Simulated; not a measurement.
Two isomers of C3H7FSi: A = `C=C(F)C[SiH3]`, B = `C=C(C)[SiH2]F`.

Gas-phase electronic energies from the program, PBE0-D4/def2-TZVP geometries. CBS: MP2 limit from def2 TZ/QZ plus the TZ coupled-cluster correction, frozen cores. Functionals use def2-TZVPP. B3LYP here is the variant with VWN-RPA as its local correlation; programs differ in this. Each species was taken in one conformer, which may not be the lowest.

(1) Which isomer does CCSD(T)/CBS put lower? Give the gap. (An estimate is asked.)

(2) Give E(B) − E(A) in kJ/mol with CCSD(T)/def2-TZVPP, PBE-D4, MP2/def2-TZVPP, ωB97M-V, B3LYP, HF/def2-TZVPP, B3LYP-D4. (An estimate is asked.)

Largest T1 diagnostic: 0.012.

## Answers

(1) The calculation gave: B, by 200.8 kJ/mol.

(2) The program gave: CCSD(T)/def2-TZVPP -195.5, PBE-D4 -175.7, MP2/def2-TZVPP -205.0, ωB97M-V -189.1, B3LYP -188.7, HF/def2-TZVPP -201.2, B3LYP-D4 -189.9. None reverses the order clearly.

From PBE to PBE0 (25 % exact exchange), in def2-TZVPP and without D4, E(B) − E(A) moves by −6.8 kJ/mol.

Wall times of runs on species here (12 atoms): PBE-D4/def2-TZVPP single point (2 runs), 2.1 to 3.1 s each; CCSD(T)/def2-TZVPP single point (2 runs), 2.1 to 3.1 min each. They ran on 4 threads of Arm Neoverse V1 or Arm Neoverse V2. The hosts were shared with other jobs. The program was a development build.
